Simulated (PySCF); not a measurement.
Ligand exchange on a metal centre used in film growth or etching (Zn OCH3-N(CH3)2). Gas-phase values, no solvent. One relaxed conformer stands for each flexible species; it need not be the lowest.

The numbers are results of PySCF with PBE-D3(BJ)/def2-TZVP // r2SCAN-D4/def2-SVP, not measurements. 

```tsv
species	LUMO (eV)	charge on the central atom (Mulliken) (e)	mean distance from the central atom to its bonded neighbours (Å)	HOMO–LUMO gap (eV)
0 of 2 OCH3 replaced by N(CH3)2 ([Zn(OCH3)2])	-1.90	0.45	1.762	4.05
1 of 2 OCH3 replaced by N(CH3)2 ([Zn(OCH3)(N(CH3)2)])	-1.47	0.25	1.784	3.23
2 of 2 OCH3 replaced by N(CH3)2 ([Zn(N(CH3)2)2])	-1.03	0.03	1.800	3.47
```
